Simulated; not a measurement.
Reaction (ligand exchange at the Si–C bond): `C[SiH2][GeH3]` + CH₃OH → `CO[SiH2][GeH3]` + CH₄

Isolated molecules relaxed with PBE0-D4/def2-TZVP; ΔE leaves out vibrations. CBS: MP2 limit from def2 TZ/QZ plus the TZ coupled-cluster correction, frozen cores. This one scheme is used for every species. Functionals use def2-TZVPP. For Ge outer-core shells are correlated without core-valence functions, which leaves a few kJ/mol of doubt a bond. Scalar relativity is left out up to krypton. One conformer a species, not always the lowest.

`C[SiH2][GeH3]`:

Cartesian coordinates in Å:
```
C 0.173 -1.719 0.292
Si -0.507 -0.024 0.720
Ge 0.233 1.621 -0.832
H -0.173 -2.465 1.011
H 1.265 -1.712 0.305
H -0.154 -2.027 -0.703
H -0.070 0.378 2.086
H -1.997 -0.049 0.713
H -0.219 1.269 -2.262
H 1.771 1.713 -0.840
H -0.322 3.014 -0.489
```

CH₃OH:

Z-matrix (Å, degrees):
```
C
O 1 1.409
H 1 1.097 2 112.4
H 1 1.090 2 107.0 3 -118.5
H 1 1.097 2 112.4 3 123.0
H 2 0.959 1 108.5 3 -61.6
```

`CO[SiH2][GeH3]`:

Cartesian coordinates in Å:
```
C -0.518 1.561 -1.135
O -0.688 1.322 0.242
Si -0.772 -0.192 0.881
Ge 1.237 -1.438 0.540
H -0.548 2.640 -1.300
H 0.446 1.182 -1.494
H -1.316 1.097 -1.726
H -1.028 -0.010 2.330
H -1.901 -0.954 0.269
H 1.534 -1.643 -0.957
H 1.102 -2.830 1.181
H 2.453 -0.736 1.170
```

CH₄:

```xyz
5

C     0.000    0.000    0.000
H     0.775   -0.680    0.353
H    -0.395   -0.361   -0.950
H     0.424    0.994   -0.137
H    -0.804    0.046    0.734
```

```json
{"level": "PBE", "ΔE (eV)": "-0.83"}
{"level": "PBE0", "ΔE (eV)": "-0.84"}
{"level": "r2SCANh", "ΔE (eV)": "-0.93"}
{"level": "CCSD/def2-TZVPP", "ΔE (eV)": "-0.94"}
```

(1) What does CCSD(T)/CBS give? (An estimate is asked.)

Largest T1 diagnostic among the species: 0.012.

Answers

(1) The calculation gave: -0.93 eV. The listed levels differ from it by 0.10, 0.09, 0.00, -0.01 eV.

Leaving LDA and LC-ωPBE aside and taking each functional with its dispersion term where it has one, the values, not all of them listed here, spread over 0.17 eV, from BHLYP-D4 to PBE-D4. LDA lies −0.03 eV from PBE without D4. In def2-TZVPP, CCSD(T) changes the Hartree–Fock value by +0.11 eV (the triples alone add +0.01 eV) and MP2 changes it by +0.09 eV. At CCSD(T), def2-SVP lies +0.03 eV from the extrapolated value and def2-TZVPP −0.00 eV.

CCSD(T)/CBS has its own doubt, a few kJ/mol and more with outer-core shells, so smaller differences from it don't rank the levels.

Wall times of runs on species here (5 to 12 atoms): PBE0-D4/def2-TZVPP single point (4 runs), 0.25 to 3.7 s each on 2 to 4 threads; PBE-D4/def2-TZVPP single point (4 runs), 0.3 to 2.8 s each on 2 to 4 threads; CCSD(T)/def2-SVP single point (4 runs), 0.2 to 8.5 s each on 2 to 4 threads; LC-wPBE/def2-TZVPP single point (2 runs), 1.8 to 3 s each on 4 threads; CCSD(T)/def2-TZVPP single point (4 runs), 0.55 s to 3.8 min each on 2 to 4 threads; PBE0-D4/def2-TZVP vibrational analysis (4 runs), 1.7 s to 2.8 min each on 2 to 4 threads. They ran on Arm Neoverse V1 or Arm Neoverse V2 (where recorded). Some hosts were shared, and the program was a development build.
